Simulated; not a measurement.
Lu, 71 electrons, occupied as [Kr] 4d10 4f14 5s2 5p5 5d1 6s2 6p1 (not the ground configuration).

All-electron calculation, scalar-relativistic Kohn-Sham, PBE, spin-unpolarised, spherical densities, finite nucleus; Fermi nuclear charge, rms radius 5.37 fm. Program: a radial shooting solver on a logarithmic mesh with Libxc functionals.

Energy parts (eV):
part                      energy
total                 -396205.27
kinetic                432799.31
electron-nucleus      -975835.07
Hartree                154989.16
exchange-correlation    -8158.66

Orbitals (lengths in bohr, moments of r in powers of bohr; r(max) is where P^2 peaks):
[
 {"orbital": "1s", "occ.": "2", "eigenvalue (eV)": "-63232.47", "r(max)": "0.01214", "<r^2>": "0.0005122", "<1/r>": "82.19"},
 {"orbital": "2s", "occ.": "2", "eigenvalue (eV)": "-10769.65", "r(max)": "0.06931", "<r^2>": "0.007920", "<1/r>": "19.18"},
 {"orbital": "2p", "occ.": "6", "eigenvalue (eV)": "-9477.040", "r(max)": "0.05660", "<r^2>": "0.006494", "<1/r>": "17.56"},
 {"orbital": "3s", "occ.": "2", "eigenvalue (eV)": "-2445.431", "r(max)": "0.1957", "<r^2>": "0.05168", "<1/r>": "7.091"},
 {"orbital": "3p", "occ.": "6", "eigenvalue (eV)": "-2057.364", "r(max)": "0.1931", "<r^2>": "0.05225", "<1/r>": "6.589"},
 {"orbital": "3d", "occ.": "10", "eigenvalue (eV)": "-1591.029", "r(max)": "0.1574", "<r^2>": "0.04343", "<1/r>": "6.237"},
 {"orbital": "4s", "occ.": "2", "eigenvalue (eV)": "-491.9066", "r(max)": "0.4462", "<r^2>": "0.2581", "<1/r>": "2.999"},
 {"orbital": "4p", "occ.": "6", "eigenvalue (eV)": "-364.5795", "r(max)": "0.4672", "<r^2>": "0.2937", "<1/r>": "2.733"},
 {"orbital": "4d", "occ.": "10", "eigenvalue (eV)": "-198.3508", "r(max)": "0.4809", "<r^2>": "0.3483", "<1/r>": "2.419"},
 {"orbital": "4f", "occ.": "14", "eigenvalue (eV)": "-15.9394", "r(max)": "0.4689", "<r^2>": "0.6679", "<1/r>": "1.838"},
 {"orbital": "5s", "occ.": "2", "eigenvalue (eV)": "-67.0651", "r(max)": "1.040", "<r^2>": "1.518", "<1/r>": "1.143"},
 {"orbital": "5p", "occ.": "5", "eigenvalue (eV)": "-37.1378", "r(max)": "1.187", "<r^2>": "2.126", "<1/r>": "0.9542"},
 {"orbital": "5d", "occ.": "1", "eigenvalue (eV)": "-4.9139", "r(max)": "1.685", "<r^2>": "6.521", "<1/r>": "0.5686"},
 {"orbital": "6s", "occ.": "2", "eigenvalue (eV)": "-6.4388", "r(max)": "2.862", "<r^2>": "12.58", "<1/r>": "0.3789"},
 {"orbital": "6p", "occ.": "1", "eigenvalue (eV)": "-2.2881", "r(max)": "3.813", "<r^2>": "24.93", "<1/r>": "0.2703"}
]

The highest occupied level is 6p at -2.288 eV. Summed over all electrons, <r^2> = 86.30 bohr^2, which gives a Langevin (diamagnetic) susceptibility term of -68.3 x 10^-6 cm^3/mol.

The run behind this took 0.23 s of wall time on one thread (processor not recorded).
